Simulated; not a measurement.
Basis sets compared for Ru(C5H4Me)(CO)2(vinyl) (C₁₀H₁₀O₂Ru). Total charge 0; singlet. Geometry PBE-D4/def2-SVP. The program on 4 threads of Arm Neoverse V2 on a shared host; times are rough, and most runs start from earlier orbitals.

Cartesian coordinates in Å:
```
Ru 0.181 -0.234 0.470
C -1.482 0.868 -0.687
C -2.944 0.535 -0.670
C -0.811 1.815 0.150
C 0.572 1.899 -0.269
C 0.749 1.011 -1.372
C -0.500 0.353 -1.624
H -3.126 -0.517 -0.961
H -3.492 1.180 -1.389
H -3.384 0.697 0.333
H -1.274 2.393 0.959
H 1.343 2.544 0.169
H 1.691 0.830 -1.903
H -0.700 -0.371 -2.423
C -0.745 -1.794 0.854
O -1.359 -2.761 1.071
C 0.745 -0.090 2.230
O 1.085 0.045 3.337
C 1.827 -1.416 0.017
C 2.968 -1.624 0.700
H 1.725 -1.909 -0.972
H 3.157 -1.202 1.701
H 3.775 -2.250 0.277
```

In the def2 sets Ru takes a core potential; there is no spin–orbit coupling.

Binding counts from free atoms (Ru quintet, C triplet, H doublet, O triplet) in the same basis, without a counterpoise term.

```
           level  functions  energy (Eh)  HOMO (eV)  LUMO (eV)  binding per atom (eV)  wall time
 PBE-D4/def2-SVP        249    -631.5171      -5.23      -1.76                   5.20        7 s
PBE0-D4/def2-SVP        249    -631.4798      -6.35      -0.82                   5.03       12 s
```

Question: Estimate the rows for PBE-D4/def2-TZVP, PBE0-D4/def2-TZVP.

Answer: 
```json
{"level": "PBE-D4/def2-TZVP", "functions": "472", "energy (Eh)": "-632.1354", "HOMO (eV)": "-5.34", "LUMO (eV)": "-1.88", "binding per atom (eV)": "5.14", "wall time": "14 s"}
{"level": "PBE0-D4/def2-TZVP", "functions": "472", "energy (Eh)": "-632.0939", "HOMO (eV)": "-6.41", "LUMO (eV)": "-0.90", "binding per atom (eV)": "4.97", "wall time": "31 s"}
```
